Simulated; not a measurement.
`CB/C=C/[SiH3]` and `[SiH3]/C=C/I` differ in one atom or group.

PBE0-D4/def2-TZVP geometries, multiplicity 1. Each molecule was computed in one conformer, which needn't be the lowest.

Elements past krypton have def2 core potentials.  Spin–orbit coupling is left out; it splits and shifts lone-pair levels of the heavy atoms by tenths of an eV.

```tsv
property	`CB/C=C/[SiH3]`
LUMO energy (PBE/def2-TZVPP) / eV	-2.97
HOMO–LUMO gap (B3LYP/def2-TZVPP) / eV	5.76
LUMO energy (ωB97M-V/def2-TZVPP) / eV	-0.02
LUMO energy (B3LYP/def2-TZVPP) / eV	-2.21
LUMO energy (PBE0/def2-TZVPP) / eV	-2.03
HOMO energy (ωB97M-V/def2-TZVPP) / eV	-10.38
```

(1) What does the change do to each property? (Estimate.)

Answers

(1) Computed: 
```json
{"property": "LUMO energy (PBE/def2-TZVPP) / eV", "`[SiH3]/C=C/I`": "-1.86", "shift": "1.11"}
{"property": "HOMO–LUMO gap (B3LYP/def2-TZVPP) / eV", "`[SiH3]/C=C/I`": "5.86", "shift": "0.10"}
{"property": "LUMO energy (ωB97M-V/def2-TZVPP) / eV", "`[SiH3]/C=C/I`": "1.17", "shift": "1.19"}
{"property": "LUMO energy (B3LYP/def2-TZVPP) / eV", "`[SiH3]/C=C/I`": "-1.10", "shift": "1.11"}
{"property": "LUMO energy (PBE0/def2-TZVPP) / eV", "`[SiH3]/C=C/I`": "-0.92", "shift": "1.11"}
{"property": "HOMO energy (ωB97M-V/def2-TZVPP) / eV", "`[SiH3]/C=C/I`": "-9.27", "shift": "1.11"}
```

With PBE0 the HOMO rises by 1.00 eV and the LUMO rises by 1.11 eV, so the gap widens by about 0.11 eV. PBE moves the HOMO by 0.96 eV and ωB97M-V by 1.11 eV.

B3LYP here is the variant with VWN-RPA as its local correlation; programs differ in this.

Positive LUMOs are unbound, so they and the gaps depend on the basis.

Wall times of runs on species here (9 to 14 atoms): PBE0-D4/def2-TZVPP single point (2 runs), 1.5 to 6 s each; wB97M-V/def2-TZVPP single point (2 runs), 6.5 to 20 s each; PBE0-D4/def2-TZVP relaxation (2 runs), 9.5 to 59 s each. They ran on 4 threads of Arm Neoverse V1 or Intel Xeon 6975P-C. The hosts were shared, and the program was a development build.
